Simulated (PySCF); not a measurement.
H3Al, charge +1, doublet, geometry from GFN2-xTB (such geometries of metal compounds can be far from the true shape) (a state made from the parent by changing its charge; the spin is typed, not shown lowest); PySCF with HF/6-31G*, C-PCM(dimethylsulfoxide).

Input for PySCF:
```python
from pyscf import gto, scf, solvent

mol = gto.Mole()
mol.atom = '''
    Al    0.000000   -0.000000    0.000000
    H     0.647277   -0.460584    1.392704
    H    -0.321872    1.548855   -0.261108
    H    -0.325404   -1.088270   -1.131596
'''
mol.basis = '6-31g*'
mol.charge = 1
mol.spin = 1
mol.verbose = 4
mol.build()

mf = scf.UHF(mol)
mf = mf.PCM()
mf.with_solvent.method = 'C-PCM'
mf.with_solvent.eps = 46.826
mf.kernel()
```

What the program printed (banner, timings and long lists left out):

```
PySCF version 2.14.0

[INPUT] verbose = 4
[INPUT] num. atoms = 4
[INPUT] num. electrons = 15
[INPUT] charge = 1
[INPUT] spin (= nelec alpha-beta = 2S) = 1
[INPUT] symmetry False subgroup None
[INPUT] Mole.unit = angstrom
[INPUT] Symbol           X                Y                Z      unit          X                Y                Z       unit  Magmom
[INPUT]  1 Al     0.000000000000   0.000000000000   0.000000000000 AA    0.000000000000   0.000000000000   0.000000000000 Bohr   0.0
[INPUT]  2 H      0.647277000000  -0.460584000000   1.392704000000 AA    1.223176256730  -0.870377617357   2.631829132586 Bohr   0.0
[INPUT]  3 H     -0.321872000000   1.548855000000  -0.261108000000 AA   -0.608249927166   2.926911756663  -0.493422608933 Bohr   0.0
[INPUT]  4 H     -0.325404000000  -1.088270000000  -1.131596000000 AA   -0.614924439838  -2.056532249580  -2.138406523653 Bohr   0.0

nuclear repulsion = 13.4434024168908
number of shells = 14
number of NR pGTOs = 63
number of NR cGTOs = 24
basis = 6-31g*
ecp = {}

******** <class 'pyscf.solvent._attach_solvent.PCMUHF'> ********
method = PCMUHF
initial guess = minao
damping factor = 0
level_shift factor = 0
DIIS = <class 'pyscf.scf.diis.CDIIS'>
diis_start_cycle = 1
diis_space = 8
diis_damp = 0
SCF conv_tol = 1e-09
SCF conv_tol_grad = None
SCF max_cycles = 50
direct_scf = True
direct_scf_tol = 1e-13
number electrons alpha = 8  beta = 7
******** <class 'pyscf.solvent.pcm.PCM'> (In testing) ********

WARN: PCM is an experimental feature. It is still in testing.
Features and APIs may be changed in the future.

lebedev_order = 29 (302 grids per sphere)
eps = 46.826
frozen = False
Set gradient conv threshold to 3.16228e-05
PCM E_diel = -0.000574983441768998
Solvent Energy = -0.000574983441768998
init E= -243.193780964981

PCM E_diel = -0.131806379723034
Solvent Energy = -0.131806379723034
cycle= 1 E= -243.298712405165  delta_E= -0.105  |g|= 0.168  |ddm|= 0.932
PCM E_diel = -0.127493272540039
Solvent Energy = -0.127493272540039
cycle= 2 E= -243.339329963034  delta_E= -0.0406  |g|= 0.0607  |ddm|= 0.301
PCM E_diel = -0.128733533213457
Solvent Energy = -0.128733533213457
cycle= 3 E= -243.347532432715  delta_E= -0.0082  |g|= 0.0239  |ddm|= 0.121
PCM E_diel = -0.130736824240618
Solvent Energy = -0.130736824240618
cycle= 4 E= -243.349570987509  delta_E= -0.00204  |g|= 0.0097  |ddm|= 0.0577
PCM E_diel = -0.131957906161026
Solvent Energy = -0.131957906161026
cycle= 5 E= -243.350032478786  delta_E= -0.000461  |g|= 0.00534  |ddm|= 0.028
PCM E_diel = -0.132845487648624
Solvent Energy = -0.132845487648624
cycle= 6 E= -243.350208587856  delta_E= -0.000176  |g|= 0.00257  |ddm|= 0.024
PCM E_diel = -0.133190878076964
Solvent Energy = -0.133190878076964
cycle= 7 E= -243.350249255985  delta_E= -4.07e-05  |g|= 0.00127  |ddm|= 0.0146
PCM E_diel = -0.133256538929305
Solvent Energy = -0.133256538929305
cycle= 8 E= -243.350260912792  delta_E= -1.17e-05  |g|= 0.000839  |ddm|= 0.00725
PCM E_diel = -0.133269573481553
Solvent Energy = -0.133269573481553
cycle= 9 E= -243.350267614831  delta_E= -6.7e-06  |g|= 0.000627  |ddm|= 0.00525
PCM E_diel = -0.133276375299047
Solvent Energy = -0.133276375299047
cycle= 10 E= -243.350274618884  delta_E= -7e-06  |g|= 0.000221  |ddm|= 0.00942
PCM E_diel = -0.133278278363468
Solvent Energy = -0.133278278363468
cycle= 11 E= -243.350275431441  delta_E= -8.13e-07  |g|= 3.33e-05  |ddm|= 0.00403
PCM E_diel = -0.133279080794619
Solvent Energy = -0.133279080794619
cycle= 12 E= -243.350275438807  delta_E= -7.37e-09  |g|= 8.64e-06  |ddm|= 0.000282
PCM E_diel = -0.133279596944381
Solvent Energy = -0.133279596944381
cycle= 13 E= -243.350275439296  delta_E= -4.89e-10  |g|= 2.79e-06  |ddm|= 6.29e-05
PCM E_diel = -0.133279529380324
Solvent Energy = -0.133279529380324
Extra cycle  E= -243.350275439316  delta_E= -2.05e-11  |g|= 1.7e-06  |ddm|= 5.28e-06
converged SCF energy = -243.350275439316  <S^2> = 0.7619921  2S+1 = 2.0119564
```
